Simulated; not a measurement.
Results of a calculation; reference values are marked as such.
Neutral magnesium, 12 electrons, occupied as [Ne] 3s2. Code: a radial shooting solver on a logarithmic mesh with Libxc functionals. Model: scalar-relativistic Kohn-Sham, RPBE, spin-polarised, spherical densities, finite nucleus; Fermi nuclear charge, rms radius 3.057 fm.

Local quantities along the radius. ELF = 1/(1 + alpha^2) is the electron localisation function; alpha = (tau - tau_W)/tau_unif compares the Pauli kinetic energy density with that of the uniform gas (summed over spins); 4 pi r^2 rho is in e/bohr; -r V(r) is the screened charge that the Kohn-Sham potential of spin up presents (atomic units). tau is taken from the large components.

| r (bohr) | ELF | alpha | 4 pi r^2 rho | -r V(r) |
|---|---|---|---|---|
| 0.006203 | 1.000 | 0.007439 | 0.4674 | 11.85 |
| 0.008077 | 1.000 | 0.007862 | 0.7560 | 11.79 |
| 0.01052 | 1.000 | 0.008478 | 1.206 | 11.72 |
| 0.0137 | 1.000 | 0.009380 | 1.891 | 11.62 |
| 0.01783 | 1.000 | 0.01073 | 2.898 | 11.49 |
| 0.02322 | 1.000 | 0.01280 | 4.310 | 11.33 |
| 0.03 | 1.000 | 0.01600 | 6.104 | 11.12 |
| 0.03906 | 1.000 | 0.02163 | 8.323 | 10.86 |
| 0.05086 | 0.999 | 0.03209 | 10.65 | 10.52 |
| 0.06623 | 0.997 | 0.05364 | 12.55 | 10.12 |
| 0.08624 | 0.989 | 0.1041 | 13.35 | 9.624 |
| 0.1123 | 0.946 | 0.2396 | 12.57 | 9.042 |
| 0.1462 | 0.713 | 0.6351 | 10.44 | 8.362 |
| 0.1889 | 0.300 | 1.527 | 8.245 | 7.600 |
| 0.2459 | 0.187 | 2.087 | 7.410 | 6.720 |
| 0.3202 | 0.396 | 1.236 | 8.609 | 5.876 |
| 0.417 | 0.725 | 0.6164 | 10.54 | 4.966 |
| 0.543 | 0.850 | 0.4203 | 10.97 | 4.032 |
| 0.707 | 0.862 | 0.3996 | 8.877 | 3.178 |
| 0.9206 | 0.777 | 0.5357 | 5.371 | 2.459 |
| 1.189 | 0.423 | 1.167 | 2.501 | 1.879 |
| 1.549 | 0.075 | 3.506 | 1.052 | 1.436 |
| 2.016 | 0.158 | 2.311 | 0.7366 | 1.115 |
| 2.626 | 0.912 | 0.3115 | 0.7309 | 1.024 |
| 3.419 | 0.999 | 0.03132 | 0.5587 | 0.8398 |
| 4.452 | 1.000 | 0.002961 | 0.2717 | 0.5566 |
| 5.797 | 1.000 | 0.0002008 | 0.08415 | 0.4854 |
| 7.488 | 1.000 | 8.497e-06 | 0.01600 | 0.3800 |
| 9.751 | 1.000 | 1.690e-07 | 0.001350 | 0.1805 |

On this mesh the ELF has minima near r = 0.25, 1.8 bohr, which separate the shells, and maxima near 0.62 (0.87).

Cost: the calculation behind this took 0.16 s (wall time) on one thread (processor not recorded).
